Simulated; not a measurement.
Born–Oppenheimer molecular dynamics of BClFH$_{2}$N (6 atoms, charge 0, multiplicity 1). It starts from a relaxed structure.

All numbers below come from an electronic-structure code, RKS BHLYP/6-31G*.

```
ensemble        : NVT, Langevin thermostat
time step       : 0.5 fs
steps asked     : 166
set temperature : 500 K
friction        : 0.001 /fs
seed            : 357667
```

First frame:

```xyz
6
Properties=species:S:1:pos:R:3
B -0.016 0.011 0.081
N -0.016 -0.001 1.464
H -0.849 -0.082 2.012
H 0.833 0.071 1.990
F 1.112 0.119 -0.598
Cl -1.531 -0.118 -0.829
```

Problem. What does the run give?

Solution. The run went to its last step.

- steps done: 166
- time covered: 83 fs
- mean temperature over the second half: 233 K
- spread of the potential energy over the second half: 7.8 meV per atom
- mean potential energy of the second half above the start: 26.7 meV per atom

The mean temperature of the second half is 53 % below the set value. A run of 0.083 ps of so small a system gives no equilibrium averages.

Problem. What happens to the structure?

Solution. The same pairs are bonded in the first frame and the last. Pairs count as bonded within 1.25 times the sum of covalent radii (0.12 Å more for H–H). This is one draw of velocities; another would differ in detail.

Problem. How do temperature and energy run in time?

Solution. 
```
time (fs)  T (K)  potential energy less start (eV)
        0    417                             0.000
      2.5    369                             0.054
        5    309                             0.107
      7.5    236                             0.169
       10    219                             0.181
     12.5    182                             0.204
       15    158                             0.222
     17.5    145                             0.244
       20    132                             0.250
     22.5    156                             0.221
       25    175                             0.205
     27.5    226                             0.164
       30    282                             0.128
     32.5    375                             0.061
       35    416                             0.041
     37.5    343                             0.093
       40    279                             0.128
     42.5    274                             0.145
       45    254                             0.152
     47.5    219                             0.199
       50    184                             0.220
     52.5    185                             0.210
       55    159                             0.217
     57.5    179                             0.209
       60    208                             0.201
     62.5    264                             0.146
       65    330                             0.097
     67.5    340                             0.070
       70    327                             0.077
     72.5    239                             0.138
       75    224                             0.147
     77.5    206                             0.147
       80    198                             0.151
     82.5    144                             0.210
```

Time of the run: 4.8 min on 1 thread of Intel(R) Xeon(R) Platinum 8488C (Sapphire Rapids), with other jobs on the host, peak memory 0.14 GiB.
